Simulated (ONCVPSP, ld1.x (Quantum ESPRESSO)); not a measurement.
Hardness and transferability of assorted potentials

Generated with ld1.x 7.5 (TM, RRKJ, ultrasoft, PAW), atompaw 4.2 or ONCVPSP 4.0.1. The cutoff is in Ry: for ld1.x and atompaw files where the sum of valence levels is converged to 10 mRy in a Bessel basis, for ONCV files where the hardest occupied wave has 1 mHa per electron of residual kinetic energy. The error is the largest all-electron minus pseudo excitation energy over each file’s own test configurations (ionisations up to +4, promotions, holes and added fractions of an electron), all of which were solved. The labels leave out finer settings (local radius, basis sizes, second energies), which also bear on the numbers. Spin-polarised tests are not counted. The rows are a selection from randomly drawn settings: files with unsolved tests, undetermined cutoffs or missed reference levels are left out.

A true bound ghost makes a file unfit for plane-wave use even where its test errors are small: the radial tests pick states by their node count and pass the ghost by.

```tsv
element	potential	cutoff (Ry)	largest error (meV)	bound ghosts
He	ultrasoft, PBEsol, scalar-relativistic, rc 0.85 (s), local smoothed, core correction no, reference 1s1	50	+150	none
B	PAW, PBE, scalar-relativistic, rc 1.35/2.85 (sp), local smoothed, core correction yes, reference 2s2 2p0.5	15	-9.0	none
Mg	TM, PBE, scalar-relativistic, rc 1.95/2.70/2.25 (spd), local d, core correction yes, reference 3s1.75 3p0.25	6	-4.9	none
K	TM, LDA (PZ), fully relativistic, rc 2.65/4.05/4.20 (spd), local d, core correction yes, reference 3d0.5 4s0.5 4p0	6	-3.5	s
Cr	ONCV, PBE, fully relativistic, rc 1.00/1.10/1.30/1.20 (spdf), local smoothed, core correction yes, reference 3s2 3p6 3d4, qcut 7.4/12.1/10.7/7.2, projectors 2/2/2/2	209	+21	none
Mn	PAW, PBEsol, scalar-relativistic, rc 1.20/1.70/1.25 (spd), local smoothed, core correction yes, reference 3s2 3p6 3d5 4s2 4p0	70	-18	none
Pt	PAW, PBE, scalar-relativistic, rc 1.70/2.05/1.95/1.90 (spdf), local smoothed, core correction yes, reference 5s2 5p6 5d8 6s0 6p0	30	-106	none
```

(1) Fill in the row for Rh: PAW, PBE, scalar-relativistic, rc 2.75/2.70/2.15 (spd), local smoothed, core correction yes, reference 4d8 5s0.75 5p0.25.

(2) Fill in the row for Po: TM, PBE, scalar-relativistic, rc 2.04/2.40/1.10/2.55 (spdf), local smoothed, core correction no, reference 5d10 6s2 6p3.

(3) Fill in the row for Os: ONCV, LDA (Perdew-Wang 92), fully relativistic, rc 1.95/1.15/1.85 (spd), local smoothed, core correction yes, reference 5s2 5p6 5d6 6s2, qcut 7.5/5.7/9.7, projectors 2/2/1.

Results:

(1) cutoff 21 Ry, largest error -379 meV, bound ghosts: none.

(2) cutoff 100 Ry, largest error -229 meV, bound ghosts: none.

(3) cutoff 208 Ry, largest error -15 meV, bound ghosts: none.

Timing: 10 timed runs behind this took 0.49 to 6.8 s of wall time each (median 1.5 s), on one thread (processor not recorded).
